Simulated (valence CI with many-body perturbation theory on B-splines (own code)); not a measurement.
**E1 line list for Db C**

Level of theory: relativistic CI+MBPT: four valence electrons over a frozen Dirac-Fock core [He], a basis of 11 s, 11 p, 10 d, 8 f, 5 g, 2 h functions for each j, with the one-electron correlation potential Σ1 (screened to all orders), the two-electron term Σ2, the three-electron term Σ3, Breit, model QED; selected single and double excitations, second order for the rest (own B-spline code, finite nucleus).

No measured spectrum was set against this ion. As an estimate, large intervals hold to a few tenths of a per cent, small ones and those within an open d or f shell to about a per cent. Among the levels kept, up to 1400 cm⁻¹ of a level comes from second order outside the variational space, and about a tenth of that is noise between levels of different J, which matters for small intervals.

Lines 51 to 100 of 600 in falling wavelength, among levels below 298720 × 10³ cm⁻¹, chosen from the strongest by gf and those to the six lowest levels. Wavelengths and rates use the calculated energies. Electric multipoles are in the length gauge, E1 and E2 with the static RPA response of the core. Weak lines are less certain than strong ones. Lines between different terms over intervals too small for the method are left out, as are lines whose strength nearly cancels. The highest levels of a list are the least certain.

Levels are named by their leading jj configuration (3d3/2^4 stands for four electrons in 3d with j = 3/2), which in mixed levels can hold well under half, so a name can repeat and another be missing. Letters in brackets count levels of one name in rising energy.

```
λ vac (Å)                           Upper                           Lower   A (s⁻¹)  log gf  Branch %
    19.44  (2s 2p1/2 2p3/2 3d5/2) J=2 [b]  (2s 2p1/2 2p3/2 3p3/2) J=2 [b]  2.91e+11   -1.08       0.0
    19.42       (2p1/2^2 2p3/2 3p3/2) J=3  (2s 2p1/2 2p3/2 3p3/2) J=2 [b]  2.83e+11   -0.95       0.0
    19.18  (2s 2p1/2 2p3/2 3d5/2) J=3 [b]  (2s 2p1/2 2p3/2 3p3/2) J=2 [a]  1.71e+11   -1.18       0.0
    19.15  (2s 2p1/2 2p3/2 3d5/2) J=1 [b]  (2s 2p1/2 2p3/2 3p3/2) J=1 [b]  7.58e+11   -0.90       0.0
    19.15          (2s^2 2p3/2 3d5/2) J=2          (2s^2 2p3/2 3p3/2) J=1  6.96e+11   -0.72       0.0
    19.14  (2s 2p1/2 2p3/2 3d5/2) J=3 [d]  (2s 2p1/2 2p3/2 3p3/2) J=3 [c]  1.19e+11   -1.34       0.0
    19.11  (2s 2p1/2 2p3/2 3d5/2) J=2 [c]  (2s 2p1/2 2p3/2 3p3/2) J=2 [c]  1.57e+11   -1.37       0.0
    18.87       (2p1/2^2 2p3/2 3d3/2) J=3      (2s 2p1/2 2p3/2 3d3/2) J=4  1.44e+11   -1.27       0.0
    18.84  (2s 2p1/2 2p3/2 3d5/2) J=3 [a]  (2s 2p1/2 2p3/2 3p3/2) J=3 [a]  1.75e+11   -1.19       0.0
    18.77  (2s 2p1/2 2p3/2 3d5/2) J=4 [b]      (2s 2p1/2 2p3/2 3p3/2) J=4  2.70e+11   -0.89       0.0
    18.68  (2s 2p1/2 2p3/2 3d5/2) J=2 [b]  (2s 2p1/2 2p3/2 3p3/2) J=2 [a]  2.29e+11   -1.22       0.0
    18.55       (2p1/2^2 2p3/2 3p3/2) J=2  (2s 2p1/2 2p3/2 3p3/2) J=3 [b]  1.83e+11   -1.33       0.0
    18.51       (2p1/2^2 2p3/2 3p3/2) J=3      (2s 2p1/2 2p3/2 3p3/2) J=4  1.78e+11   -1.19       0.0
    18.50          (2s^2 2p3/2 3d5/2) J=3          (2s^2 2p3/2 3p3/2) J=3  2.37e+11   -1.07       0.0
    18.46       (2p1/2^2 2p3/2 3p1/2) J=2      (2s 2p1/2 2p3/2 3p1/2) J=3  1.79e+11   -1.34       0.0
    18.46  (2s 2p1/2 2p3/2 3d5/2) J=1 [b]  (2s 2p1/2 2p3/2 3p3/2) J=2 [b]  3.20e+11   -1.31       0.0
    18.30          (2s 2p1/2^2 2p3/2) J=1          (2s^2 2p1/2 2p3/2) J=2  1.21e+11   -1.74       0.0
    18.15       (2p1/2^2 2p3/2 3p3/2) J=1  (2s 2p1/2 2p3/2 3p3/2) J=1 [a]  3.02e+11   -1.35       0.0
    18.09       (2p1/2^2 2p3/2 3p3/2) J=2  (2s 2p1/2 2p3/2 3p3/2) J=2 [b]  1.74e+11   -1.37       0.0
    17.98          (2s 2p1/2^2 2p3/2) J=1          (2s^2 2p1/2 2p3/2) J=1  2.54e+10   -2.43       0.0
    17.87          (2s^2 2p3/2 3d5/2) J=1          (2s^2 2p3/2 3p3/2) J=1  6.23e+11   -1.05       0.0
    16.70           (2p1/2^2 2p3/2^2) J=2          (2s 2p1/2 2p3/2^2) J=3  2.16e+11   -1.35       0.0
    12.48          (2s^2 2p1/2 4d3/2) J=1          (2s^2 2p1/2 4p1/2) J=0  8.53e+12   -0.22       0.2
    12.33          (2s 2p1/2^2 4d3/2) J=1          (2s 2p1/2^2 4p1/2) J=1  3.80e+12   -0.59       0.4
    12.32          (2s 2p1/2^2 4d3/2) J=2          (2s 2p1/2^2 4p1/2) J=1  1.10e+13    0.10       1.2
    12.26          (2s 2p1/2^2 4d3/2) J=1          (2s 2p1/2^2 4p1/2) J=0  9.15e+12   -0.21       1.0
    12.26          (2s^2 2p1/2 4d3/2) J=2          (2s^2 2p1/2 4p1/2) J=1  1.31e+13    0.17       1.5
    12.18          (2s 2p1/2^2 4p3/2) J=1             (2s 2p1/2^2 4s) J=0  1.06e+13   -0.15       1.0
    12.12          (2s^2 2p1/2 4d3/2) J=1          (2s^2 2p1/2 4p1/2) J=1  4.62e+12   -0.51       0.1
    12.05          (2s 2p1/2^2 4d3/2) J=1          (2p1/2^2 2p3/2 3s) J=1  7.99e+11   -1.28       0.1
    12.03          (2s 2p1/2^2 4d3/2) J=2          (2p1/2^2 2p3/2 3s) J=1  2.56e+12   -0.56       0.3
    12.01          (2s^2 2p1/2 4p3/2) J=1             (2s^2 2p1/2 4s) J=1  5.51e+12   -0.45       2.8
    11.99          (2s^2 2p1/2 4p3/2) J=2             (2s^2 2p1/2 4s) J=1  1.64e+13    0.25       8.1
    11.97          (2s 2p1/2^2 4p3/2) J=2             (2s 2p1/2^2 4s) J=1  1.64e+13    0.25       8.1
    11.97          (2s^2 2p1/2 4p3/2) J=1             (2s^2 2p1/2 4s) J=0  1.10e+13   -0.15       5.6
    11.93          (2s 2p1/2^2 4p3/2) J=1             (2s 2p1/2^2 4s) J=1  5.59e+12   -0.45       0.5
    11.61          (2s^2 2p1/2 4d3/2) J=2     (2s 2p1/2 2p3/2 3s) J=1 [b]  5.98e+11   -1.22       0.1
    5.229  (2s 2p1/2 2p3/2 3p3/2) J=3 [b]     (2s 2p1/2 2p3/2 3s) J=2 [c]  4.57e+12   -0.88       0.5
    5.217  (2s 2p1/2 2p3/2 3d3/2) J=1 [c]  (2s 2p1/2 2p3/2 3p1/2) J=1 [c]  5.76e+12   -1.15       0.2
    5.213  (2s 2p1/2 2p3/2 3p3/2) J=1 [b]     (2s 2p1/2 2p3/2 3s) J=2 [c]  6.14e+12   -1.12       0.4
    5.191  (2s 2p1/2 2p3/2 3d3/2) J=3 [b]  (2s 2p1/2 2p3/2 3p1/2) J=2 [b]  2.16e+13   -0.21       0.3
    5.184          (2s^2 2p1/2 3d3/2) J=1          (2s^2 2p1/2 3p1/2) J=0  2.73e+13   -0.48       0.3
    5.182  (2s 2p1/2 2p3/2 3d3/2) J=2 [d]  (2s 2p1/2 2p3/2 3p1/2) J=1 [c]  2.82e+13   -0.25       0.3
    5.181  (2s 2p1/2 2p3/2 3d3/2) J=1 [d]  (2s 2p1/2 2p3/2 3p1/2) J=1 [c]  2.11e+13   -0.59       0.2
    5.166  (2s 2p1/2 2p3/2 3d3/2) J=2 [b]  (2s 2p1/2 2p3/2 3p1/2) J=2 [b]  2.67e+13   -0.27       0.3
    5.154  (2s 2p1/2 2p3/2 3d3/2) J=0 [b]  (2s 2p1/2 2p3/2 3p1/2) J=1 [c]  2.73e+13   -0.96       0.2
    5.129  (2s 2p1/2 2p3/2 3d3/2) J=1 [b]  (2s 2p1/2 2p3/2 3p1/2) J=2 [b]  3.32e+13   -0.41       0.3
    5.100  (2s 2p1/2 2p3/2 3d5/2) J=3 [a]          (2p1/2^2 2p3/2 3s) J=2  2.35e+12   -1.19       0.0
    5.084       (2p1/2^2 2p3/2 3p3/2) J=1          (2s 2p1/2^2 4p1/2) J=1  5.10e+12   -1.23       0.1
    5.077  (2s 2p1/2 2p3/2 3d3/2) J=3 [a]      (2s 2p1/2 2p3/2 3p1/2) J=3  4.65e+12   -0.90       0.2
```

Run time: the run behind this took 2.8 min of wall time on one thread of Arm Neoverse N1. The host was shared with other jobs, which can slow a run.
